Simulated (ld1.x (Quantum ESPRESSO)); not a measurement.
# Scattering properties, TM potential for Ac

| Property | Result |
| --- | --- |
| Element | Ac |
| Generator | ld1.x (Quantum ESPRESSO) 7.5 |
| Type | norm-conserving Troullier–Martins (Kleinman–Bylander form) |
| Functional | PBE |
| Relativity | scalar-relativistic |
| Frozen core | [Xe] 4f14 5d10 |
| Valence charge | 11 |
| Reference configuration | 5f0 6s2 6p6 6d1 7s1 7p0 (charge +1) |
| Partial waves | 6s (bound): rc 2.80 bohr; 6p (bound): rc 2.95 bohr; 6d (bound): rc 3.25 bohr; 5f (bound, empty): rc 1.95 bohr |
| Local potential | all-electron potential smoothed inside 2.60 bohr (lloc = -1) |
| Core correction | none |

Occupied shells without a wave of their own: 7s. They enter only through the test configuration that unscreens the potential.

The phase is arctan(r·u′/u) with u = r·R(r), unwrapped; energies in Ry, scanned from -5 to 5 Ry. A pole is an energy at which the radial function vanishes at the test radius. The pseudo phase is shifted by a multiple of π to meet the all-electron one at the reference energy, and phase errors are pseudo minus all-electron; the curves can meet again beyond the range given. Levels narrower than the energy grid can be missing from the lists of poles.

```json
{"channel": "s", "radius (bohr)": "3.55", "reference energy (Ry)": "-3.41", "poles, all-electron": "-3.38, 1.01", "poles, pseudo": "-3.38, 0.57, 2.98", "unbroken range about the reference energy with phases within 0.05 rad": "below -1.0", "phase error 1 Ry above the reference energy (rad)": "-0.000"}
{"channel": "p", "radius (bohr)": "3.55", "reference energy (Ry)": "-1.90", "poles, all-electron": "-1.78, 2.29", "poles, pseudo": "-1.78, 1.90", "unbroken range about the reference energy with phases within 0.05 rad": "below -0.2", "phase error 1 Ry above the reference energy (rad)": "-0.003"}
{"channel": "d", "radius (bohr)": "3.55", "reference energy (Ry)": "-0.55", "poles, all-electron": "0.07, 4.33", "poles, pseudo": "0.07, 3.54", "unbroken range about the reference energy with phases within 0.05 rad": "below 1.2", "phase error 1 Ry above the reference energy (rad)": "-0.007"}
{"channel": "f", "radius (bohr)": "3.55", "reference energy (Ry)": "-0.41", "poles, all-electron": "-0.29, 2.52", "poles, pseudo": "-0.29, 2.73", "unbroken range about the reference energy with phases within 0.05 rad": "below 0.6", "phase error 1 Ry above the reference energy (rad)": "+0.040"}
```

The potential misses its own reference levels by up to 0.3 eV.

Phases in the d channel:

```tsv
E (Ry)	all-electron	pseudo
-5.00	1.436	1.436
-4.48	1.427	1.427
-3.96	1.415	1.415
-3.44	1.401	1.401
-2.92	1.382	1.381
-2.40	1.353	1.353
-1.88	1.305	1.305
-1.36	1.200	1.199
-0.84	0.679	0.677
-0.32	-1.326	-1.327
0.20	-1.611	-1.615
0.72	-1.740	-1.753
1.24	-1.916	-1.978
1.76	-2.571	-3.242
2.28	-4.163	-4.404
2.80	-4.503	-4.600
3.32	-4.614	-4.686
3.84	-4.673	-4.747
4.36	-4.715	-4.815
4.88	-4.751	-4.941
```

Run time: the calculation behind this took 2.2 s of wall time on one thread (processor not recorded).
